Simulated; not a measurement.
Reactions of C3H9BOS, SMILES `CC(C)OBS`.

Calculated with an electronic-structure code (gas phase, PBE0-D4/def2-TZVP geometries, no zero-point term in ΔE). CBS: MP2 limit from def2 TZ/QZ plus the TZ coupled-cluster correction, frozen cores. This one scheme is used for every species. Functionals use def2-TZVPP. Elements past krypton have def2 core potentials. For Hf, Zr outer-core shells are correlated without core-valence functions, which leaves a few kJ/mol of doubt a bond. Each species was taken in one conformer, which may not be the lowest.

```
                                                                          reaction  B2PLYP (kJ/mol)  MP2/CBS(def2) (kJ/mol)  PBE-D4 (kJ/mol)
                         `CC(C)OBS` + `CC(=N)[SiH3]` → `C/N=C(\C)[SiH3]` + `CCOBS`               43                      46               41
                   `CC(C)OBS` + `[OH][AlH][OH]` → `C[CH](C)[Al]([OH])[OH]` + `OBS`              -33                     -43              -40
`CC(C)OBS` + `[CH3][Zr]([NH2])([OH])[OH]` → `C[O][Zr]([CH3])([NH2])[OH]` + `CCOBS`               57                      72               58
  `CC(C)OBS` + `[NH2][Hf]([F])([Cl])[Cl]` → `CC(C)[NH][Hf]([F])([Cl])[Cl]` + `OBS`                1                     -13               -4
                                     `CC(C)OBS` + `CC(=O)O` → `COC(C)=O` + `CCOBS`               55                      66               58
                                       `CC(C)OBS` + `CB(N)O` → `COB(C)N` + `CCOBS`               68                      80               69
```

Task: Give the CCSD(T)/CBS values in the same order. (Estimate.)

Result: Computed: 46, -37, 66, -7, 61, 74 kJ/mol.

Largest T1 diagnostic: 0.016, for `[CH3][Zr]([NH2])([OH])[OH]`.

Wall times of runs on species here (6 to 16 atoms): PBE0-D4/def2-TZVPP single point (15 runs), 0.45 to 25 s each on 2 to 4 threads, plus one NVIDIA H100 GPU for 5 of the runs; PBE0-D4/def2-TZVP vibrational analysis (10 runs), 11 s to 4.1 min each on 2 to 4 threads, plus one NVIDIA H100 GPU for 3 of the runs. They ran on various AMD EPYC, Arm Neoverse and Intel Xeon processors (where recorded). Some hosts and some GPUs were shared, and the program was a development build.
